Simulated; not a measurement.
Program: an electronic-structure code. Geometries: PBE0-D4/def2-TZVP. ΔE: electronic, gas phase. CBS: MP2 limit from def2 TZ/QZ plus the TZ coupled-cluster correction, frozen cores. This one scheme is used for every species. DFT in def2-TZVPP. B3LYP here is the variant with VWN-RPA as its local correlation; programs differ in this. Open shells (•) are unrestricted, without spin–orbit coupling. One conformer a species, not always the lowest.

Consider the homolysis of the C–Si bond: `C[SiH](F)[SiH2]F` → `[CH3]`• + `F[SiH][SiH2]F`•.

```csv
level,ΔE (eV),difference from CCSD(T)/CBS
LDA (SPW92),4.56,0.44
r2SCAN-D4,3.80,-0.32
B3LYP-D4,3.90,-0.22
BHLYP-D4,3.88,-0.24
CAM-B3LYP-D4,3.97,-0.15
ωB97M-V,4.15,0.03
PBE0,3.91,-0.21
CAM-B3LYP,3.91,-0.21
RPA@PBE/def2-TZVPP,3.88,-0.24
MP2/def2-SVP,4.05,-0.07
CCSD/def2-SVP,3.87,-0.25
HF/def2-TZVPP,2.94,-1.18
SCS-MP2/def2-TZVPP,4.12,0.00
MP2/def2-QZVPP,4.21,0.09
HF/CBS(def2),2.93,-1.19
CCSD/CBS(def2),4.04,-0.08
CCSD(T)/CBS,4.12,0
```

Largest T1 diagnostic among the species: 0.015.

The D4 term adds +0.11 eV with B3LYP and +0.06 eV with PBE0; it sums over pairs of atoms, weighted by their polarisabilities, and B3LYP, whose exchange is more repulsive, gets the larger term. In def2-TZVPP, CCSD(T) changes the Hartree–Fock value by +1.08 eV (the triples alone add +0.08 eV) and MP2 changes it by +1.21 eV; breaking electron pairs costs correlation energy, which Hartree–Fock lacks. From BLYP to BHLYP (50 % exact exchange), in def2-TZVPP and without D4, ΔE moves by +0.13 eV.

CCSD(T)/CBS has its own doubt, a few kJ/mol and more with outer-core shells, so smaller differences from it don't rank the levels.

Wall times of runs on species here (4 to 11 atoms): PBE0-D4/def2-TZVPP single point (3 runs), 0.35 to 2.9 s each on 2 to 4 threads; r2SCAN-D4/def2-TZVPP single point (3 runs), 0.9 to 4.8 s each on 2 to 4 threads; CCSD(T)/def2-QZVPP single point, 8.5 s on 2 threads; CCSD(T)/def2-TZVPP single point (3 runs), 1.1 s to 2.7 min each on 2 to 4 threads. They ran on AMD EPYC 9R45 or Arm Neoverse V1 (where recorded). Some hosts were shared with other jobs. The program was a development build.
